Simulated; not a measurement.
Consider the cleavage of the Ge–B bond: `C[BH][GeH2][CH3]` + CH₃OH → `C[O][GeH2][CH3]` + `BC`.

Calculated with an electronic-structure code (gas phase, PBE0-D4/def2-TZVP geometries, no zero-point term in ΔE). CCSD(T)/CBS is the MP2 limit (def2-TZVPP, def2-QZVPP) plus CCSD(T) − MP2 in def2-TZVPP, frozen cores. This one scheme is used for every species. Functionals use def2-TZVPP. For Ge outer-core shells are correlated without core-valence functions, which leaves a few kJ/mol of doubt a bond. Scalar relativity is left out up to krypton. One conformer a species, not always the lowest.

```csv
level,ΔE (kJ/mol)
ωB97M-V,-43.3
MP2/CBS(def2),-44.3
```

(1) What does CCSD(T)/CBS give? (An estimate is asked.)

Largest T1 diagnostic among the species: 0.011.

## Answers

(1) The program gave: -39.4 kJ/mol. The listed levels differ from it by -3.9, -4.9 kJ/mol.

In def2-TZVPP, CCSD(T) changes the Hartree–Fock value by +18.5 kJ/mol (the triples alone add +0.9 kJ/mol) and MP2 changes it by +13.5 kJ/mol.

CCSD(T)/CBS has its own doubt, a few kJ/mol and more with outer-core shells, so smaller differences from it don't rank the levels.

Wall times of runs on species here: CCSD(T)/def2-QZVPP single point (2 runs), 6.5 to 87 s each. They ran on 2 threads (processor not recorded), plus one NVIDIA H100 GPU for one of the runs. Some shared GPUs; development build.
